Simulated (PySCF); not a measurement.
C$_{2}$H$_{4}$N (SMILES CC#[NH+]), charge +1, singlet, geometry from GFN2-xTB.

Input for PySCF:
```python
from pyscf import gto, scf, dft

mol = gto.Mole()
mol.atom = '''
    C     0.00334141    0.00125523   -1.23755640
    C    -0.00040118   -0.00015071    0.14858327
    N    -0.00350170   -0.00131545    1.29692576
    H     0.00839961    1.03012222   -1.61351707
    H     0.89303023   -0.51610608   -1.61269688
    H    -0.88835179   -0.50910325   -1.61749951
    H    -0.00620750   -0.00233191    2.29907192
'''
mol.basis = '6-311g**'
mol.charge = 1
mol.verbose = 5
mol.build()

mf = dft.RKS(mol)
mf.xc = 'wb97m_v'
mf.kernel()
```

Task: What is the computed Mulliken (on the basis functions themselves) charges in atom order (PySCF with WB97M-V/6-311G**)?

Result: C1 -0.25, C2 0.45, N3 -0.28, H4 0.24, H5 0.24, H6 0.24, H7 0.34

Task: Estimate the number of basis functions that WB97M-V/6-311G** returns for this input.

Result: 78

Task: Estimate the HOMO energy that WB97M-V/6-311G** returns for this input.

Result: -19.49 eV

Task: Give the nuclear repulsion energy at the level WB97M-V/6-311G**.

Result: 66.1817 Eh

Task: Predict the total energy from WB97M-V/6-311G**.

Result: -133.0364 Eh

Task: Estimate the HOMO-LUMO gap that WB97M-V/6-311G** returns for this input.

Result: 15.09 eV
